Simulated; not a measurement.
Start from `C[SiH](S)[GaH2]` and change one element to get `B[SiH](C)S`.

PBE0-D4/def2-TZVP geometries, multiplicity 1. Each molecule was computed in one conformer, which needn't be the lowest. `C[SiH](S)[GaH2]` holds a close contact that its SMILES doesn't draw: Ga···S 2.78 Å.

Scalar relativity is left out up to krypton.

| property | `C[SiH](S)[GaH2]` |
| --- | --- |
| HOMO energy (PBE/def2-TZVPP) / eV | -5.70 |
| size of the dipole moment (PBE/def2-TZVPP) / D | 2.25 |
| ideal-gas entropy at 298 K and 1 bar (rigid rotor, harmonic PBE0-D4/def2-TZVP) / J/(mol·K) | 375 |
| LUMO energy (PBE/def2-TZVPP) / eV | -1.66 |
| HOMO–LUMO gap (PBE0/def2-TZVPP) / eV | 5.81 |
| size of the dipole moment (ωB97M-V/def2-TZVPP) / D | 2.25 |

Q: What does the change do to each property? (An estimate is asked.)

A: the program gave:
| property | `B[SiH](C)S` | shift |
| --- | --- | --- |
| HOMO energy (PBE/def2-TZVPP) / eV | -6.02 | -0.32 |
| size of the dipole moment (PBE/def2-TZVPP) / D | 1.61 | -0.64 |
| ideal-gas entropy at 298 K and 1 bar (rigid rotor, harmonic PBE0-D4/def2-TZVP) / J/(mol·K) | 355 | -20 |
| LUMO energy (PBE/def2-TZVPP) / eV | -3.50 | -1.84 |
| HOMO–LUMO gap (PBE0/def2-TZVPP) / eV | 4.74 | -1.07 |
| size of the dipole moment (ωB97M-V/def2-TZVPP) / D | 1.58 | -0.67 |

With PBE0 the HOMO falls by 0.52 eV and the LUMO falls by 1.60 eV, so the gap narrows by about 1.08 eV. PBE moves the HOMO by -0.32 eV and ωB97M-V by -0.75 eV. Dipoles are sizes alone; their direction can turn.

Positive LUMOs are unbound, so they and the gaps depend on the basis.

Wall-clock times of runs on species here (11 atoms): PBE0-D4/def2-TZVPP single point (2 runs), 3.6 to 8.5 s each; B97M-V/def2-TZVPP single point (2 runs), 9 to 23 s each; wB97M-V/def2-TZVPP single point (2 runs), 13 to 31 s each; PBE0-D4/def2-TZVP relaxation (2 runs), 1.8 min each; PBE0-D4/def2-TZVP vibrational analysis (2 runs), 2.4 to 5.8 min each. They ran on 2 to 4 threads of Arm Neoverse N1 or Arm Neoverse V2. The hosts were shared, so the times are rough. The program was a development build.
